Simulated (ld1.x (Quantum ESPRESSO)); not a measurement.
Configuration tests for Co (Z = 27) (PAW)

ld1.x (Quantum ESPRESSO) 7.5 input, shortened:

```
&input
   title='Co', zed=27., rel=1, dft='PBE', iswitch=3,
   config='[Ar] 3d7 4s2 4p0'
 /
 &inputp
   pseudotype=3, lpaw=.true., tm=.true., lloc=-1, rcloc=1.40,
   nlcc=.true., new_core_ps=.true.,
   which_augfun='BESSEL', rmatch_augfun=0.85
 /
6
3S  1  0   2.00   0.00  1.20  1.40  0.0
4S  2  0   2.00   0.00  1.20  1.40  0.0
3P  2  1   6.00   0.00  1.20  1.45  0.0
4P  3  1   0.00   0.00  1.20  1.45  0.0
3D  3  2   7.00   0.00  1.05  1.10  0.0
3D  3  2   0.00   0.40  1.05  1.10  0.0
 &test
   configts(1)='3s2 3p6 3d7 4s2 4p0'
 /
```

Energies are relative to the spin-unpolarised reference configuration 3s2 3p6 3d7 4s2 4p0; without spin polarisation the order of configurations can differ from experiment.

Its overlap operator is not positive definite in a basis up to 400 Ry (lowest eigenvalue s -0.13), so the file is unfit for use: the generalised eigenproblem breaks down once the basis is large enough, and its test numbers describe a broken file.

```
valence configuration  charge  ΔE all-electron (eV)  error AE − PS (meV)
  3s2 3p6 3d7 4s1 4p0      +1                 9.030                 -0.9
  3s2 3p6 3d7 4s0 4p0      +2                25.816                 -2.5
  3s2 3p6 3d6 4s0 4p0      +3                61.686                 -3.6
  3s2 3p6 3d7 4s1 4p1       0                 4.351                 -0.1
  3s1 3p6 3d7 4s2 4p0      +1               110.503                  -28
  3s2 3p6 3d8 4s1 4p0       0                -1.203                 -1.2
  3s2 3p6 3d6 4s2 4p0      +1                15.182                 -1.7
```

The ghost test of this file was not conclusive.

Run time: the run behind this took 1.6 s of wall time on one thread (processor not recorded).
